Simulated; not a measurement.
Ideal-gas functions of FH2InS (`[F][InH][SH]`) at 400 K and 1 bar, from a frequency run at PBE0-D4/def2-TZVP.

Molar mass 167.9 g/mol, point group Cs (symmetry number 1), electronic degeneracy 1, moments of inertia 53.402, 175.129, 228.531 u Å². Harmonic wavenumbers (cm⁻¹, unscaled): 113, 271, 362, 402, 444, 585, 677, 1904, 2705.

Use S(trans) = R[1.5 ln M + 2.5 ln T − 1.1517]; rotational temperatures θ = 24.2544 K / I; S(rot) = R[ln(√π/σ · √(T³/θAθBθC)) + 1.5]; for each mode x = 1.438777 ν̃/T, S = R[x/(eˣ − 1) − ln(1 − e⁻ˣ)] and H = RT x/(eˣ − 1); 1 cm⁻¹ = 0.0119627 kJ/mol; R = 8.31446 J/(mol·K).

Task: By hand: the entropy, in J/(mol·K).

Result: Translation 178.9. Rotation: θ = 0.4542, 0.1385, 0.1061 K, giving 112.8. Vibration, mode by mode: 15.86, 8.85, 6.68, 5.94, 5.25, 3.51, 2.71, 0.07, 0.01, in all 48.9. Electronic 0.0. Sum 340.6 J/(mol·K).

Task: By hand: H − E and G − E in kJ/mol, counted from the electronic energy.

Result: Zero-point energy ½ × 7463 × 0.0119627 = 44.6; thermal vibration 10.9; translation, rotation and pV give 4 RT = 13.3. H − E = 68.8 kJ/mol, and G − E = 68.8 − 400 × 340.6/1000 = -67.4 kJ/mol.

Vibration gives 14 % of the entropy, 15.9 J/(mol·K) of it from the mode under 150 cm⁻¹: soft modes count most, and the harmonic formula is weakest for them. The sum counts one conformer and one mirror image; others add a mixing term.

Wall times of runs on this molecule (5 atoms): PBE0-D4/def2-TZVP relaxation, 23 s; PBE0-D4/def2-TZVP vibrational analysis, 53 s. They ran on 2 threads of AMD EPYC 7R13. The hosts were shared with other jobs. The program was a development build.
